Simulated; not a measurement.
Reactions of `CCN=C=CO`.

Program: an electronic-structure code. Geometries: PBE0-D4/def2-TZVP. ΔE: electronic, gas phase. CBS: MP2 limit from def2 TZ/QZ plus the TZ coupled-cluster correction, frozen cores. This one scheme is used for every species, atoms too. Open shells (•) are unrestricted, without spin–orbit coupling. Spin–orbit coupling would lower the free atoms: a little for C, O. Each species was taken in one conformer, which may not be the lowest.

Order these by ΔE at CCSD(T)/CBS, lowest first. (An estimate is asked.)
A. `CCN=C=CO` + `O=CO` → `CCOC=O` + `N=C=CO`
B. `CCN=C=CO` → 4 C• + 7 H• + N• + O•
C. `CCN=C=CO` → `O=C1CCCN1`
D. `CCN=C=CO` + `C[Si](O)(F)F` → `CCO[Si](C)(F)F` + `N=C=CO`
E. `CCN=C=CO` → `C/C=N/C(C)=O`

C (-243.1 kJ/mol), E (-163.2 kJ/mol), A (+18.8 kJ/mol), D (+32.4 kJ/mol), B (+5286.1 kJ/mol).

Largest T1 diagnostic: 0.016, for `O=CO`.

Wall times of runs on species here: PBE0-D4/def2-TZVP vibrational analysis (5 runs), 51 s to 3.6 min each. They ran on 2 to 4 threads of various AMD EPYC and Arm Neoverse processors. Shared hosts; development build.
